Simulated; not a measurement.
Consider the isomerisation: `[F][AlH][CH2]S` → `[CH3][Al]([F])[SH]`.

Computed with an electronic-structure code on PBE0-D4/def2-TZVP structures; ΔE is electronic, products minus reactants. CCSD(T)/CBS adds triple-zeta CCSD(T) − MP2 to the extrapolated MP2 energy (def2 sets, frozen cores). DFT in def2-TZVPP. HSE06 is defined as in plane-wave codes. One conformer a species, not always the lowest.

Is it downhill or uphill in electronic energy at CCSD(T)/CBS, and by how much? (Best estimate.)

The program gave: Downhill: ΔE = -1.90 eV.

What do these levels give: revPBE-D4, BLYP-D4, r2SCAN-D4, HSE06-D4, BHLYP-D4, PBE-QIDH, HSE06, HF/def2-SVP, CCSD/def2-SVP, CCSD/def2-TZVPP, SCS-MP2/def2-QZVPP, CCSD/CBS(def2)? (An estimate is asked.)

Computed: revPBE-D4 -1.82, BLYP-D4 -1.83, r2SCAN-D4 -1.95, HSE06-D4 -1.89, BHLYP-D4 -1.89, PBE-QIDH -1.92, HSE06 -1.90, HF/def2-SVP -1.91, CCSD/def2-SVP -1.88, CCSD/def2-TZVPP -1.89, SCS-MP2/def2-QZVPP -1.87, CCSD/CBS(def2) -1.90 eV.

What do rigid-rotor, harmonic-oscillator terms from PBE0-D4/def2-TZVP frequencies (298.15 K, 1 bar) make of the CCSD(T)/CBS value? (Estimate.)

The program gave: ΔZPE = +0.07 eV, ΔH = -1.82 eV, ΔS = 9 J/(mol·K), ΔG = -1.84 eV. Modes under 50 cm⁻¹ make the entropy rough.

Largest T1 diagnostic among the species: 0.012.

Leaving LDA and LC-ωPBE aside and taking each functional with its dispersion term where it has one, the values spread over 0.14 eV, from r2SCAN-D4 to revPBE-D4. From BLYP to BHLYP (50 % exact exchange), in def2-TZVPP and without D4, ΔE moves by −0.04 eV.

Wall times of runs on species here (8 atoms): BLYP-D4/def2-TZVPP single point (2 runs), 1.6 to 2.6 s each; HSE06-D4/def2-TZVPP single point, 2.8 s; r2SCAN-D4/def2-TZVPP single point (2 runs), 3.3 to 6.5 s each; PBE0-D4/def2-TZVP vibrational analysis (2 runs), 75 s to 2 min each. They ran on 2 threads of Arm Neoverse V1 (where recorded). Some hosts were shared, so the times are rough. The program was a development build.
